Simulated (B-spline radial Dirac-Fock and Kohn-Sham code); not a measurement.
## Elastic scattering of 4.35 keV positrons by atomic einsteinium

These are calculated numbers from a B-spline atomic structure program; the model is relativistic (Dirac) partial waves in the static field of the Dirac-Fock atom, without polarisation or absorption potentials.

```
θ (°)  dσ/dΩ (a₀²/sr)
    5            47.0
   10            7.47
   15            2.36
   20            1.07
   25           0.573
   30           0.341
   35           0.218
   40           0.147
   45           0.104
   50          0.0761
   55          0.0575
   60          0.0446
   65          0.0354
   70          0.0287
   75          0.0237
   80          0.0199
   85          0.0170
   90          0.0147
   95          0.0128
  100          0.0113
  105          0.0101
  110         0.00915
  115         0.00833
  120         0.00765
  125         0.00708
  130         0.00660
  135         0.00620
  140         0.00587
  145         0.00559
  150         0.00537
  155         0.00518
  160         0.00504
  165         0.00493
  170         0.00485
  175         0.00481
```

The total elastic cross section is 5.83 a₀², the first transport cross section 0.261 a₀² and the second, weighted with (3/2) sin²θ, 0.525 a₀². The mean deflection is ⟨1 − cos θ⟩ = 0.0448, and 0.89 % of the collisions scatter beyond 90°.

Phase shifts modulo π (rad) for κ = −1 to −5: 0.954, -1.002, -0.134, 0.505, 0.983.
